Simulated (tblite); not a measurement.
2,2,2-trifluoroethylhydrazine, C₂H₅F₃N₂.
SMILES with atom numbers: `[NH2:1][NH:2][CH2:3][C:4]([F:5])([F:6])[F:7]` (hydrogens: H8, H9 on N1; H10 on N2; H11, H12 on C3)

Computed with GFN2-xTB (tblite), gas phase: L-BFGS steps from a force-field or distance-geometry start until the largest atomic force falls under 0.01 eV/Å.

At the end of the run (lengths in Å): N1–N2 1.408, C4–F5 1.334, C3–C4 1.519, N2–H10 1.018, N1–H8 1.016, C4–F6 1.343, C4–F7 1.342, N2–C3–C4 109.9°, N1–N2–C3 115.0°, C3–C4–F6 111.2°, C3–C4–F5 113.2°, N1–N2–C3–C4 -176°, N2–C3–C4–F5 -61°, H8–N1–N2–C3 -75°, H10–N2–N1–H8 161°.

**Question.** These geometries were met on the way; a selection of coordinates is given. Order them by energy above the end point, lowest first.
A. N1–N2 1.411, C4–F5 1.333, C3–C4 1.520, N2–H10 1.017, N1–H8 1.015, C4–F6 1.344, C4–F7 1.339, N2–C3–C4 113.9°, N1–N2–C3 113.4°, C3–C4–F6 110.6°, C3–C4–F5 114.5°, N1–N2–C3–C4 -176°, N2–C3–C4–F5 -63°, H8–N1–N2–C3 -73°, H10–N2–N1–H8 164°
B. N1–N2 1.425, C4–F5 1.344, C3–C4 1.536, N2–H10 1.032, N1–H8 1.027, C4–F6 1.351, C4–F7 1.346, N2–C3–C4 115.1°, N1–N2–C3 112.5°, C3–C4–F6 111.0°, C3–C4–F5 112.5°, N1–N2–C3–C4 -177°, N2–C3–C4–F5 -64°, H8–N1–N2–C3 -71°, H10–N2–N1–H8 165°
C. N1–N2 1.411, C4–F5 1.333, C3–C4 1.522, N2–H10 1.018, N1–H8 1.017, C4–F6 1.347, C4–F7 1.342, N2–C3–C4 113.0°, N1–N2–C3 113.6°, C3–C4–F6 109.5°, C3–C4–F5 113.9°, N1–N2–C3–C4 -176°, N2–C3–C4–F5 -63°, H8–N1–N2–C3 -73°, H10–N2–N1–H8 163°
D. N1–N2 1.408, C4–F5 1.322, C3–C4 1.525, N2–H10 1.023, N1–H8 1.024, C4–F6 1.348, C4–F7 1.339, N2–C3–C4 114.8°, N1–N2–C3 113.2°, C3–C4–F6 110.7°, C3–C4–F5 113.9°, N1–N2–C3–C4 -176°, N2–C3–C4–F5 -63°, H8–N1–N2–C3 -72°, H10–N2–N1–H8 165°
E. N1–N2 1.448, C4–F5 1.367, C3–C4 1.540, N2–H10 1.032, N1–H8 1.015, C4–F6 1.353, C4–F7 1.352, N2–C3–C4 115.0°, N1–N2–C3 111.7°, C3–C4–F6 111.3°, C3–C4–F5 111.6°, N1–N2–C3–C4 -177°, N2–C3–C4–F5 -64°, H8–N1–N2–C3 -71°, H10–N2–N1–H8 165°

**Answer.** C (0.013 eV), A (0.024 eV), D (0.050 eV), B (0.093 eV), E (0.157 eV).

```
step  E above end (eV)  rms distance from the end, all atoms (Å)  largest force (eV/Å)  rms shift of all bonds from the end (Å)
   8             0.013                                     0.055                 0.117                                    0.002
   4             0.024                                     0.064                 0.192                                    0.002
   2             0.050                                     0.071                 0.447                                    0.006
   1             0.093                                     0.077                 0.727                                    0.010
   0             0.157                                     0.081                 1.211                                    0.018
```

Rows stand in the order of the answer.

Timing: the GFN2-xTB geometry optimisation behind this (12 atoms in its input) took 0.15 s of wall time on one thread of Arm Neoverse V1, with a peak memory of 0.18 GiB. The host was shared, so the time is rough.
